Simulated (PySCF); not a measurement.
17O chemical shifts

Calculated, not measured (PySCF): geometry: GFN2-xTB, NMR shieldings at PBE0/pcSseg-1/GIAO. Fast rotation and ring inversion assumed for equivalent nuclei, isolated molecule, relativity neglected, one conformer.

Shieldings were converted by a linear fit to measured shifts: 17O (scatter 10.7 ppm rms, 12.2 ppm with the 3 outliers that the fit left out vs liquid water, solution or neat liquid). Occasional misses reach two or three times the rms, and more in compound classes unlike the fitted ones.

Task: Give the 17O shifts of `O=C(O)C=C1C=C1`, `CO[SiH2]C([SiH3])=C(F)F`, `COc1cccc(F)c1`, `OC[C@@]12C=C[C@H]3[C@@H]1[C@]32F`, `CO[C@@]12C=C[C@@H]1C=C2F`.

Result: 
```tsv
compound	environment	δ (ppm)
[O:1]=[C:2]([OH:3])[CH:4]=[C:5]1[CH:6]=[CH:7]1	O1: carbonyl oxygen	339.7
[O:1]=[C:2]([OH:3])[CH:4]=[C:5]1[CH:6]=[CH:7]1	O3: acid hydroxyl oxygen	138.3
CO[SiH2]C([SiH3])=C(F)F	oxygen bonded to C, Si	-41.3
COc1cccc(F)c1	ether oxygen	59.4
OC[C@@]12C=C[C@H]3[C@@H]1[C@]32F	alcohol oxygen	-2.4
CO[C@@]12C=C[C@@H]1C=C2F	ether oxygen	-2.2
```

Task: Match the shifts 575.7, 331.5, 106.9, 52.4, -13.8 ppm to `OCc1ccccc1F`, `COc1ccc(F)cc1`, `FC(F)=C(F)c1ncno1`, `FCOc1ccccc1`, `C#C/C=C(/F)[C@@H](C)C=O`.

Result: 575.7: C#C/C=C(/F)[C@@H](C)C=O (aldehyde oxygen); 331.5: FC(F)=C(F)c1ncno1 (aromatic ring oxygen); 106.9: FCOc1ccccc1 (ether oxygen); 52.4: COc1ccc(F)cc1 (ether oxygen); -13.8: OCc1ccccc1F (alcohol oxygen).

In solution the two oxygens of a carboxylic acid give one averaged line by proton exchange, and hydrogen bonding shields acid and N–H amide carbonyl oxygens by tens of ppm; neither is in these numbers.

Cost: 10 timed runs behind this (PBE0/pcSseg-1 NMR shielding; inputs of 11 to 16 atoms) needed 12 to 53 s of wall time each (median 28 s), on one thread of Arm Neoverse N1 or Arm Neoverse V1 (where recorded). Some hosts were shared with other jobs, which can slow a run.
